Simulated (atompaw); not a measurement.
**Logarithmic derivatives: rhenium (Re), PAW (atompaw)**

```json
{
  "Element": "rhenium (Re)",
  "Generator": "atompaw 4.2.0.5",
  "Type": "PAW",
  "Functional": "LDA (PW92)",
  "Relativity": "scalar-relativistic",
  "Frozen core": "[Kr] 4d10 4f14",
  "Valence charge": "15",
  "Reference configuration": "5s2 5p6 5d5 6s1.5 6p0 (charge +0.5)",
  "Partial waves": "5s (bound): rc 1.95 bohr; 6s (bound): rc 2.35 bohr; 5p (bound): rc 2.00 bohr; 6p (bound, empty): rc 2.35 bohr; 5d (bound): rc 1.70 bohr; 5d channel at 2.5 Ry: rc 2.35 bohr",
  "Local potential": "bessel scheme, radius 2.00 bohr",
  "Core correction": "smooth core density matched at 1.90 bohr",
  "Augmentation charge": "sinc compensation charge, radius 2.30 bohr; PAW radius 2.35 bohr; waves and projectors: custom polynom2 7 10 vanderbiltortho"
}
```

The phase is arctan(r·u′/u) with u = r·R(r), unwrapped; energies in Ry, scanned from -9 to 5 Ry. A pole is an energy at which the radial function vanishes at the test radius. The pseudo phase is shifted by a multiple of π to meet the all-electron one at the reference energy, and phase errors are pseudo minus all-electron; the curves can meet again beyond the range given. Levels narrower than the energy grid can be missing from the lists of poles.

Task: For each channel, where are the poles, and over which energies does the pseudopotential scatter like the atom?

Result:

```csv
channel,radius (bohr),reference energy (Ry),"poles, all-electron","poles, pseudo",unbroken range about the reference energy with phases within 0.05 rad,phase error 1 Ry above the reference energy (rad)
s,2.36,-0.70,"-6.51, 3.02","-6.51, 2.78",below 4.6,-0.006
p,2.36,-0.31,-3.58,-3.58,the whole range,+0.004
d,2.36,-0.68,0.18,0.18,the whole range,+0.000
```

Phases in the s channel:

```tsv
E (Ry)	all-electron	pseudo
-9.00	1.410	1.409
-8.76	1.407	1.406
-8.52	1.403	1.402
-8.28	1.399	1.398
-8.04	1.394	1.394
-7.80	1.389	1.388
-7.56	1.382	1.381
-7.32	1.372	1.372
-7.08	1.357	1.356
-6.84	1.316	1.315
-6.60	-0.529	-0.531
-6.36	-1.692	-1.693
-6.12	-1.731	-1.732
-5.88	-1.748	-1.749
-5.64	-1.760	-1.760
-5.40	-1.769	-1.770
-5.16	-1.778	-1.779
-4.92	-1.787	-1.788
-4.68	-1.796	-1.798
-4.44	-1.806	-1.808
-4.20	-1.817	-1.818
-3.96	-1.829	-1.830
-3.72	-1.842	-1.843
-3.48	-1.857	-1.859
-3.24	-1.874	-1.876
-3.00	-1.894	-1.896
-2.76	-1.918	-1.919
-2.52	-1.946	-1.948
-2.28	-1.981	-1.982
-2.04	-2.025	-2.026
-1.80	-2.081	-2.083
-1.56	-2.158	-2.159
-1.32	-2.265	-2.266
-1.08	-2.422	-2.423
-0.84	-2.659	-2.660
-0.60	-3.004	-3.004
-0.36	-3.420	-3.421
-0.12	-3.790	-3.793
0.12	-4.053	-4.058
0.36	-4.227	-4.233
0.60	-4.345	-4.352
0.84	-4.429	-4.436
1.08	-4.491	-4.499
1.32	-4.539	-4.548
1.56	-4.577	-4.586
1.80	-4.608	-4.619
2.04	-4.634	-4.646
2.28	-4.657	-4.670
2.52	-4.677	-4.691
2.76	-4.695	-4.710
3.00	-4.711	-4.729
3.24	-4.726	-4.746
3.48	-4.740	-4.763
3.72	-4.754	-4.780
3.96	-4.767	-4.798
4.20	-4.780	-4.816
4.44	-4.793	-4.835
4.68	-4.807	-4.857
4.92	-4.821	-4.882
```

The atompaw run behind this took 14 s of wall time on one thread (processor not recorded).
